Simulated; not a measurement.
A set of 12 reactions (group exchange), with CCSD(T)/CBS values in kJ/mol:

```csv
reaction,ΔE
`CC(F)(Cl)I` + GeH₄ → `C[C](F)(Cl)[GeH3]` + HI,-29.1
`CO[SiH](N)Cl` + `C=NC(C)=N` → `C[SiH](N)Cl` + `C=NC(=N)OC`,81.6
`O[SiH](F)O[SiH2]F` + `CC[SiH3]` → `CC([SiH3])[SiH2]F` + `O[SiH](O)F`,120.3
`[SiH3]CC[SiH2][SiH2][GaH2]` + `C#CO` → `C#C[SiH2][GaH2]` + `O[SiH2]CC[SiH3]`,-193.8
`C[Te]C(F)(F)F` + `BC` → `CB[Te]C` + `FC(F)F`,-138.9
`[OH][W]([OH])(=[S])=[S]` + CH₄ → `[CH3][W]([OH])(=[S])=[S]` + H₂O,97.6
`[AlH2]/[CH]=C/Cl` + BH₃ → `[BH2][AlH2]` + `C=CCl`,47.4
`O[SiH2]S[SiH2]Cl` + SiH₄ → `O[SiH2]S[SiH2][SiH3]` + HCl,100.2
`C[O][GeH]([Cl])[O][SiH3]` + `BC=C` → `B/C=C/[SiH3]` + `C[O][GeH]([OH])[Cl]`,106.5
`N=CC[SiH2][SiH3]` + `[F][AlH][F]` → `[F][Al]([F])[SiH3]` + `N=CC[SiH3]`,-7.4
`B[SiH2][SiH](C)Cl` + `C[SiH2]N` → `B[SiH2][SiH](C)N` + `C[SiH2]Cl`,-4.9
`CCCCCCCCCC#N` + `CC` → `CCCCCCCC#N` + `CCCC`,-18.6
```

Isolated molecules relaxed with PBE0-D4/def2-TZVP; ΔE leaves out vibrations. CBS: MP2 limit from def2 TZ/QZ plus the TZ coupled-cluster correction, frozen cores. This one scheme is used for every species. Double bonds are as drawn, so ΔE can hold a change between cis and trans. DFT in def2-TZVPP. B3LYP here is the variant with VWN-RPA as its local correlation; programs differ in this. Elements past krypton have def2 core potentials. For Ga, Ge, I, Te, W outer-core shells are correlated without core-valence functions, which leaves a few kJ/mol of doubt a bond. Scalar relativity is left out up to krypton. Each species was taken in one conformer, which may not be the lowest. Close contacts that the SMILES don't draw, and that count in the energies: H···Ga 2.03 Å in `[SiH3]CC[SiH2][SiH2][GaH2]`; Cl···B 2.25 Å in `B[SiH2][SiH](C)Cl`.

Give the mean, mean absolute and largest difference (level minus CCSD(T)/CBS, kJ/mol) for: PBE-D4, r2SCAN-D4, PBE0-D4, B3LYP-D4, PBE, MP2/def2-TZVPP, SCS-MP2/def2-TZVPP, CCSD/def2-TZVPP, CCSD(T)/def2-TZVPP, HF/def2-QZVPP, MP2/def2-QZVPP, SCS-MP2/def2-QZVPP, HF/CBS(def2), MP2/CBS(def2). (Best estimate.)

The program gave:
```csv
level,mean,mean absolute,largest
PBE-D4,0.8,12.4,46.2
r2SCAN-D4,2.4,5.5,19.7
PBE0-D4,0.2,8.3,36.8
B3LYP-D4,3.2,4.5,15.4
PBE,-1.7,12.7,33.2
MP2/def2-TZVPP,1.6,4.8,12.6
SCS-MP2/def2-TZVPP,1.2,5.0,-17.4
CCSD/def2-TZVPP,-1.7,3.0,-7.9
CCSD(T)/def2-TZVPP,-0.6,1.9,-4.7
HF/def2-QZVPP,-2.8,18.1,-50.5
MP2/def2-QZVPP,2.1,5.2,12.5
SCS-MP2/def2-QZVPP,1.5,5.6,-20.5
HF/CBS(def2),-2.7,18.2,-50.8
MP2/CBS(def2),2.2,5.4,12.3
```

The largest T1 diagnostic in the set is 0.023, for `[OH][W]([OH])(=[S])=[S]` (customary mark 0.02).

CCSD(T)/CBS is a level of theory with its own doubt, and the functionals carry their triple-zeta basis error, so these figures describe this set and don't rank the functionals.

Wall-clock times of runs on species here (2 to 30 atoms): PBE-D4/def2-TZVPP single point (48 runs), 0.25 to 23 s each on 2 to 5 threads, plus one NVIDIA H100 GPU for 5 of the runs; r2SCAN-D4/def2-TZVPP single point (48 runs), 0.45 to 24 s each on 2 to 5 threads, plus one NVIDIA H100 GPU for 5 of the runs; MP2/def2-QZVPP single point (33 runs), 3.5 to 41 s each on 2 to 5 threads, plus one NVIDIA H100 GPU for 8 of the runs; PBE0-D4/def2-TZVP vibrational analysis (35 runs), 0.8 s to 3.6 min each on 2 to 4 threads, plus one NVIDIA H100 GPU for 2 of the runs. They ran on various AMD EPYC, Arm Neoverse and Intel Xeon processors (where recorded). Some hosts and some GPUs were shared, so the times are rough. The program was a development build.
